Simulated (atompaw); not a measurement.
## Plane-wave convergence, PAW (atompaw) potential for La

lanthanum, PAW, made with atompaw 4.2.0.5 (PBE, scalar-relativistic). Core [Kr] 4d10, reference 4f0 5s2 5p6 5d1 6s1.5 6p0.5. Waves: 5s (bound): rc 2.65 bohr; 6s (bound): rc 2.95 bohr; 5p (bound): rc 3.00 bohr; 6p (bound): rc 3.00 bohr; 5d (bound): rc 3.00 bohr; 5d channel at 0.6 Ry: rc 3.00 bohr; 4f (bound, empty): rc 1.45 bohr; 4f channel at 0.05 Ry: rc 1.45 bohr. Local part: bessel scheme, radius 2.75 bohr. Core correction: smooth core density matched at 2.10 bohr. Augmentation charge: gaussian compensation charge, radius 2.70 bohr; PAW radius 3.00 bohr; waves and projectors: custom rrkj vanderbiltortho.

The pseudo-atom Hamiltonian at the reference potential is diagonalised in spherical Bessel functions j_l(qr) that vanish at 20 bohr, with q² up to the cutoff. All-electron valence levels (Ry): 5s -2.9024, 6s -0.2935, 5p -1.6873, 6p -0.1187, 5d -0.2600, 4f -0.3606.

Question: How do the lowest levels (Ry) of each channel move with the cutoff, and are there ghosts?

Answer:

```json
{"cutoff (Ry)": "8", "s #1": "-2.9019", "s #2": "-0.2846", "p #1": "-1.6857", "p #2": "-0.1028", "d #1": "-0.2548", "d #2": "0.0246", "f #1": "0.0748", "f #2": "0.1789", "Σ f·Δε (mRy)": "37.6"}
{"cutoff (Ry)": "10", "s #1": "-2.9021", "s #2": "-0.2919", "p #1": "-1.6870", "p #2": "-0.1085", "d #1": "-0.2592", "d #2": "0.0242", "f #1": "0.0748", "f #2": "0.1786", "Σ f·Δε (mRy)": "11.1"}
{"cutoff (Ry)": "12", "s #1": "-2.9022", "s #2": "-0.2933", "p #1": "-1.6871", "p #2": "-0.1150", "d #1": "-0.2599", "d #2": "0.0242", "f #1": "0.0748", "f #2": "0.1783", "Σ f·Δε (mRy)": "4.6"}
{"cutoff (Ry)": "18", "s #1": "-2.9024", "s #2": "-0.2935", "p #1": "-1.6873", "p #2": "-0.1185", "d #1": "-0.2600", "d #2": "0.0242", "f #1": "0.0747", "f #2": "0.1773", "Σ f·Δε (mRy)": "0.5"}
{"cutoff (Ry)": "21", "s #1": "-2.9024", "s #2": "-0.2935", "p #1": "-1.6873", "p #2": "-0.1186", "d #1": "-0.2600", "d #2": "0.0241", "f #1": "0.0746", "f #2": "0.1765", "Σ f·Δε (mRy)": "0.4"}
{"cutoff (Ry)": "25", "s #1": "-2.9024", "s #2": "-0.2935", "p #1": "-1.6873", "p #2": "-0.1187", "d #1": "-0.2600", "d #2": "0.0241", "f #1": "0.0744", "f #2": "0.1731", "Σ f·Δε (mRy)": "0.1"}
{"cutoff (Ry)": "400", "s #1": "-2.9024", "s #2": "-0.2936", "p #1": "-1.6873", "p #2": "-0.1187", "d #1": "-0.2600", "d #2": "0.0241", "f #1": "-0.3607", "f #2": "0.0753", "Σ f·Δε (mRy)": "0.0"}
```

Result: no extra level below or beside the all-electron valence levels (s, p, d, f tested); 10 mRy is reached at 12 Ry and 1 mRy at 18 Ry.

The cutoffs count occupied waves only; the empty 4f level needs 60 Ry at the loose tolerance.

Run time: the atompaw run behind this took 13 s on one thread (processor not recorded).
